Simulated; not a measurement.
tellurium atom (Te), triplet (all electrons, no relativity).

The program was given this input:
Input:
```yaml
crystal:
  periodic: [false, false, false]
  atoms:
    - {symbol: Te, position_ang: [0.00000000, 0.00000000, 0.00000000]}
basis:
  gaussian:
    orbitals: STO-3G
hamiltonian:
  xc: pbe0
magnetization: {spin_polarized: true, initial_magnetization: 2}
```

### Question
What does this run give for the total energy, <S^2>, number of basis functions?

### Answer

| Property | Result |
|---|---|
| total energy | -6548.909127 Ha |
| <S^2> | 2.000 |
| number of basis functions | 27 |
